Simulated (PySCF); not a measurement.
PySCF input (M06-2X/def2-TZVPD) for an excited triplet of TlCl, whose ground state is a closed-shell singlet:

```python
from pyscf import gto, scf, dft

mol = gto.M(
    atom='''
    Tl   -0.00000000   -0.00000000   -0.45035874
    Cl    0.00000000    0.00000000    2.14582694
    ''',
    basis='def2-tzvpd',
    ecp='def2-tzvp',
    charge=0,
    spin=2,
    symmetry='C2v',
    verbose=4,
)

mf = dft.UKS(mol, xc='m062x').density_fit(auxbasis='def2-universal-jkfit')
mf.grids.level = 4
mf.conv_tol = 1e-9
mf.max_cycle = 100
mf.max_memory = 1500
mf.kernel()
if not mf.converged:
    mf = mf.newton()
    mf.kernel(mf.make_rdm1())
mf.analyze()
```

Output from the last SCF cycle through the alpha orbital energies:

```
Extra cycle  E= -632.493927868537  delta_E= -1.31e-11  |g|= 2.22e-06  |ddm|= 1.34e-05
converged SCF energy = -632.493927868537  <S^2> = 2.0084848  2S+1 = 3.0056512
**** SCF Summaries ****
Total Energy =                        -632.493927868537412
Nuclear Repulsion Energy =              72.766853986514562
One-electron Energy =                -1081.683800077785008
Two-electron Energy =                  376.423018222733049
Two-electron Coulomb Energy =          419.490151544683499
DFT Exchange-Correlation Energy =      -43.067133321950479
HOMO-LUMO gap [eV] =                    -2.387331529431201
Wave-function symmetry = A2
alpha occupancy for each irrep:     A1   A2   B1   B2
                                    10    1    5    4
beta  occupancy for each irrep:     A1   A2   B1   B2
                                    10    1    4    3
**** MO energy ****
alpha MO #1 (A1 #1), energy= -102.738121477143 occ= 1
alpha MO #2 (A1 #2), energy= -9.89492589765288 occ= 1
alpha MO #3 (B2 #1), energy= -7.63135523609772 occ= 1
alpha MO #4 (A1 #3), energy= -7.6106740792078 occ= 1
alpha MO #5 (B1 #1), energy= -7.61026602264523 occ= 1
alpha MO #6 (A1 #4), energy= -5.17420412949963 occ= 1
alpha MO #7 (B2 #2), energy= -3.11361086253318 occ= 1
alpha MO #8 (A1 #5), energy= -3.1129565475847 occ= 1
alpha MO #9 (B1 #2), energy= -3.10407758626915 occ= 1
alpha MO #10 (A1 #6), energy= -0.996237844648874 occ= 1
alpha MO #11 (A1 #7), energy= -0.712864987948157 occ= 1
alpha MO #12 (B2 #3), energy= -0.710396726346416 occ= 1
alpha MO #13 (B1 #3), energy= -0.703341515581517 occ= 1
alpha MO #14 (A2 #1), energy= -0.702607117856288 occ= 1
alpha MO #15 (A1 #8), energy= -0.701568314426462 occ= 1
alpha MO #16 (B2 #4), energy= -0.51351701896312 occ= 1
alpha MO #17 (A1 #9), energy= -0.510709517511913 occ= 1
alpha MO #18 (B1 #4), energy= -0.4662224156688 occ= 1
alpha MO #19 (A1 #10), energy= -0.373333668905445 occ= 1
alpha MO #20 (B1 #5), energy= -0.144888397027148 occ= 1
alpha MO #21 (B2 #5), energy= -0.027668925680647 occ= 0
alpha MO #22 (A1 #11), energy= -0.000710510421417422 occ= 0
alpha MO #23 (A1 #12), energy= 0.0169529366507905 occ= 0
alpha MO #24 (A1 #13), energy= 0.0492957361525242 occ= 0
alpha MO #25 (B2 #6), energy= 0.0533322130665415 occ= 0
alpha MO #26 (B1 #6), energy= 0.0638690315682302 occ= 0
alpha MO #27 (A1 #14), energy= 0.0695696629960448 occ= 0
alpha MO #28 (A2 #2), energy= 0.0748282698611078 occ= 0
alpha MO #29 (B2 #7), energy= 0.0767770742971505 occ= 0
alpha MO #30 (A1 #15), energy= 0.0919202923419504 occ= 0
alpha MO #31 (B1 #7), energy= 0.0929024459213785 occ= 0
alpha MO #32 (A1 #16), energy= 0.125294066220957 occ= 0
alpha MO #33 (B2 #8), energy= 0.126607707821161 occ= 0
alpha MO #34 (B1 #8), energy= 0.140044965516014 occ= 0
alpha MO #35 (A1 #17), energy= 0.187599241995916 occ= 0
alpha MO #36 (A2 #3), energy= 0.188489810998785 occ= 0
alpha MO #37 (A1 #18), energy= 0.193361428082263 occ= 0
alpha MO #38 (B2 #9), energy= 0.216259273816089 occ= 0
alpha MO #39 (B1 #9), energy= 0.226735530055238 occ= 0
alpha MO #40 (A1 #19), energy= 0.268802595651143 occ= 0
alpha MO #41 (A2 #4), energy= 0.270027222345364 occ= 0
alpha MO #42 (A1 #20), energy= 0.276107227706384 occ= 0
alpha MO #43 (A1 #21), energy= 0.305550633493741 occ= 0
alpha MO #44 (B2 #10), energy= 0.311731147680335 occ= 0
alpha MO #45 (B1 #10), energy= 0.31840119205782 occ= 0
alpha MO #46 (A1 #22), energy= 0.377651629663176 occ= 0
alpha MO #47 (B2 #11), energy= 0.480661890627569 occ= 0
alpha MO #48 (B1 #11), energy= 0.494664190293172 occ= 0
alpha MO #49 (A1 #23), energy= 0.544735196134197 occ= 0
alpha MO #50 (A2 #5), energy= 0.580669966730463 occ= 0
alpha MO #51 (A1 #24), energy= 0.582239047333545 occ= 0
alpha MO #52 (B2 #12), energy= 0.596234737008207 occ= 0
alpha MO #53 (B1 #12), energy= 0.610752879930994 occ= 0
alpha MO #54 (B1 #13), energy= 0.641012881993051 occ= 0
alpha MO #55 (B2 #13), energy= 0.644627989799488 occ= 0
alpha MO #56 (A1 #25), energy= 0.683105314158138 occ= 0
alpha MO #57 (A1 #26), energy= 0.729455768557965 occ= 0
alpha MO #58 (B2 #14), energy= 0.741871686873041 occ= 0
alpha MO #59 (A1 #27), energy= 0.754391735582059 occ= 0
alpha MO #60 (B1 #14), energy= 0.758006954988678 occ= 0
alpha MO #61 (A2 #6), energy= 0.763302345507104 occ= 0
alpha MO #62 (B2 #15), energy= 0.849139263736263 occ= 0
alpha MO #63 (B1 #15), energy= 0.862103862779421 occ= 0
alpha MO #64 (A1 #28), energy= 0.884914596069552 occ= 0
alpha MO #65 (A1 #29), energy= 0.97800638140338 occ= 0
alpha MO #66 (A2 #7), energy= 0.97989315272621 occ= 0
alpha MO #67 (A1 #30), energy= 0.990778323708807 occ= 0
alpha MO #68 (B1 #16), energy= 0.991359497753004 occ= 0
alpha MO #69 (B2 #16), energy= 0.992652269842487 occ= 0
alpha MO #70 (A1 #31), energy= 1.23045349493447 occ= 0
alpha MO #71 (A1 #32), energy= 1.86076010766103 occ= 0
alpha MO #72 (A2 #8), energy= 1.86278897788505 occ= 0
alpha MO #73 (B2 #17), energy= 1.91022715012596 occ= 0
alpha MO #74 (B1 #17), energy= 1.9421132808263 occ= 0
alpha MO #75 (A1 #33), energy= 1.97069416855869 occ= 0
alpha MO #76 (B2 #18), energy= 2.0076574534743 occ= 0
alpha MO #77 (B1 #18), energy= 2.01492827165466 occ= 0
alpha MO #78 (A2 #9), energy= 2.01757028832625 occ= 0
alpha MO #79 (A1 #34), energy= 2.01965178304496 occ= 0
alpha MO #80 (B2 #19), energy= 2.02723433281643 occ= 0
alpha MO #81 (B1 #19), energy= 2.05201906493975 occ= 0
alpha MO #82 (B2 #20), energy= 2.18236242946817 occ= 0
alpha MO #83 (B1 #20), energy= 2.1837306203195 occ= 0
alpha MO #84 (B2 #21), energy= 2.20256943712178 occ= 0
alpha MO #85 (A1 #35), energy= 2.20266443563114 occ= 0
alpha MO #86 (A2 #10), energy= 2.20561729591727 occ= 0
alpha MO #87 (A1 #36), energy= 2.20731545494332 occ= 0
alpha MO #88 (B1 #21), energy= 2.24504756147268 occ= 0
alpha MO #89 (B2 #22), energy= 2.34951421250375 occ= 0
alpha MO #90 (B1 #22), energy= 2.37603362341702 occ= 0
alpha MO #91 (A1 #37), energy= 2.41642385856106 occ= 0
alpha MO #92 (A1 #38), energy= 2.47089832583662 occ= 0
alpha MO #93 (A1 #39), energy= 2.86097166596626 occ= 0
alpha MO #94 (B2 #23), energy= 10.7110311728591 occ= 0
alpha MO #95 (B1 #23), energy= 10.7558117644705 occ= 0
alpha MO #96 (A1 #40), energy= 10.9292666256708 occ= 0
alpha MO #97 (A1 #41), energy= 25.0588412007078 occ= 0
alpha MO #98 (A1 #42), energy= 34.8224668512344 occ= 0
alpha MO #99 (B2 #24), energy= 35.7145485498882 occ= 0
alpha MO #100 (B1 #24), energy= 35.7171378337826 occ= 0
alpha MO #101 (A1 #43), energy= 35.8103368615159 occ= 0
alpha MO #102 (A1 #44), energy= 128.882409923425 occ= 0
```

The SCF settled on a π→π* occupation (hole in B2, extra electron in B1, overall A2), which breaks the molecule's cylindrical symmetry and need not be the lowest triplet; the σ→π* (³Π) occupation was not tried in this run. The printed gap is negative because it is taken across spins: the empty beta level (−0.233 hartree) lies below the highest occupied alpha level (−0.145 hartree).
